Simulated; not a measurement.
Input file for C₂H₇GaO₂S, SMILES `C[O][Ga]([SH])[O]C`:

```yaml
crystal:
  periodic: [false, false, false]
  atoms:
    - {symbol: C, position_ang: [0.644482, -1.669500, -1.677070]}
    - {symbol: O, position_ang: [0.190647, -1.057031, -0.495476]}
    - {symbol: Ga, position_ang: [0.085811, 0.702252, -0.291035]}
    - {symbol: S, position_ang: [0.611990, 2.098385, -1.886735]}
    - {symbol: O, position_ang: [-0.478518, 1.299600, 1.275110]}
    - {symbol: C, position_ang: [-0.836821, 0.428054, 2.325800]}
    - {symbol: H, position_ang: [1.634670, -2.111354, -1.520895]}
    - {symbol: H, position_ang: [0.715399, -0.978602, -2.527403]}
    - {symbol: H, position_ang: [-0.046502, -2.470848, -1.957132]}
    - {symbol: H, position_ang: [0.295235, 3.153619, -1.116080]}
    - {symbol: H, position_ang: [-1.889924, 0.578908, 2.584968]}
    - {symbol: H, position_ang: [-0.232038, 0.655506, 3.209626]}
    - {symbol: H, position_ang: [-0.694451, -0.628968, 2.076311]}
basis:
  gaussian: {orbitals: def2-TZVPP}
correlation: {method: ccsd_t}
```

```sh
$ dft run in.yaml --threads 2 --pin off --events-out ev --progress --plain --max-ram 31744MiB --backend cuda --devices 0, --max-vram 18GiB
```

The program prints (abridged):

```
Functional definition: HF
1878 factors; integrals over basis functions are off by at most 1.0e-3 eV
mean field evaluation 1: about -69397.4489 eV, gradient 4.9e1 eV
mean field evaluation 2: about -69397.7389 eV, gradient 4.9e1 eV
mean field evaluation 4: about -69402.6126 eV, gradient 5.0e0 eV
mean field evaluation 8: about -69402.6996 eV, gradient 4.6e-1 eV
mean field evaluation 16: about -69402.7010 eV, gradient 2.4e-6 eV
mean field -69402.70096081 eV, -2550.5022174695 hartree, gradient 2.4e-6 eV, S^2 0.000000; 0 other end points of the search recorded, 0 dependent functions left out
18 core orbitals not correlated: weight in the atoms' cores, before any rotation towards them, 1.000 or more for the frozen orbitals, at most 0.000 for the correlated occupied ones
reference -69402.70096081 eV, -2550.5022174695 hartree; 23, 23 occupied and 271, 271 virtual orbitals, 1878 factors
second order -33.31985841 eV of doubles, -0.00000000 eV of singles
cycle   1  -33.22456679 eV  change    9.5e-2 eV  update   1.4e-1
cycle   2  -34.13346982 eV  change   -9.1e-1 eV  update   4.3e-2
cycle   3  -34.33974278 eV  change   -2.1e-1 eV  update   2.3e-2
cycle   4  -34.32140005 eV  change    1.8e-2 eV  update   6.0e-3
cycle   5  -34.31742756 eV  change    4.0e-3 eV  update   3.2e-3
cycle   6  -34.31909470 eV  change   -1.7e-3 eV  update   1.0e-3
cycle   7  -34.31860268 eV  change    4.9e-4 eV  update   3.9e-4
cycle   8  -34.31851575 eV  change    8.7e-5 eV  update   1.1e-4
cycle   9  -34.31857625 eV  change   -6.1e-5 eV  update   4.0e-5
cycle  10  -34.31858206 eV  change   -5.8e-6 eV  update   1.4e-5
perturbative correction -1.39533415 eV, -0.0512775840 hartree
Total energy: -69438.41487701 eV, -2551.8146796821 hartree
```

Hardware: 2 threads of an AMD EPYC 7R13 on a shared host and a share of an NVIDIA H100 80 GB. Wall time 6 s, peak host memory 0.87 GiB.

MP2 recovers 93.3 % of the CCSD(T) correlation energy and the triples give 3.9 %; T1 = 0.0138.
